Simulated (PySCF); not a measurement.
Isomers of C6H11FO, one GFN2-xTB conformer each. Single-point energies are computed at PBE0/pcSseg-1 (PySCF, gas phase, no added dispersion term), electronic only.

```tsv
SMILES	GFN2-xTB relative energy (kcal/mol)
C[C@@H]1CO[C@](C)(F)C1	0.0
C=C(CF)CCOC	42.0
F[C@@H]1CCCCOC1	12.8
CC[C@@H](F)C1COC1	29.7
```

Conformers: `[CH3:1][C@@H:2]1[CH2:3][O:4][C@:5]([CH3:6])([F:7])[CH2:8]1` with C1–C2–C3–O4 -154°, C2–C3–O4–C5 38°, C3–O4–C5–C6 -156°, O4–C5–C8–C2 7°; `[CH2:1]=[C:2]([CH2:3][F:4])[CH2:5][CH2:6][O:7][CH3:8]` with C1–C2–C3–F4 -104°, C1–C2–C5–C6 109°, C2–C5–C6–O7 -174°, C5–C6–O7–C8 180°; `[F:1][C@@H:2]1[CH2:3][CH2:4][CH2:5][CH2:6][O:7][CH2:8]1` with F1–C2–C3–C4 -45°, C2–C3–C4–C5 -77°, C3–C4–C5–C6 57°, C4–C5–C6–O7 -70°; `[CH3:1][CH2:2][C@@H:3]([F:4])[CH:5]1[CH2:6][O:7][CH2:8]1` with C1–C2–C3–F4 65°, C2–C3–C5–C6 172°.

Q: What does PBE0/pcSseg-1 give for the same structures?

A: 
```tsv
SMILES	PBE0/pcSseg-1 E (Eh)	PBE0/pcSseg-1 (kcal/mol)	GFN2-xTB (kcal/mol)	point group
C[C@@H]1CO[C@](C)(F)C1	-409.83627	0.0	0.0	C1
F[C@@H]1CCCCOC1	-409.81320	14.5	12.8	C1
CC[C@@H](F)C1COC1	-409.78332	33.2	29.7	C1
C=C(CF)CCOC	-409.77291	39.8	42.0	C1
```

Both levels put the same isomer lowest; measured from each level's own lowest isomer, the values differ by up to 3.5 kcal/mol (CC[C@@H](F)C1COC1: 29.7 against 33.2). As drawn, the highest has a C=C bond outside aromatic rings, which the lowest lacks.

Q: Which frontier levels, dipoles and rotational constants go with these structures?

A: 
```tsv
SMILES	HOMO (eV, PBE0/pcSseg-1)	LUMO (eV)	dipole (D)	A, B, C (MHz)
C[C@@H]1CO[C@](C)(F)C1	-8.07	1.28	2.53	3709, 1488, 1411
F[C@@H]1CCCCOC1	-7.33	1.35	0.78	2628, 2115, 1531
CC[C@@H](F)C1COC1	-7.25	1.38	1.99	4154, 1185, 1001
C=C(CF)CCOC	-7.29	-0.21	0.76	3366, 1027, 858.6
```

Cost: 4 timed runs behind this (PBE0/pcSseg-1 NMR shielding; inputs of 19 atoms) needed 26 to 56 s of wall time each, on one thread of various AMD EPYC and Arm Neoverse processors. The hosts were shared with other jobs.
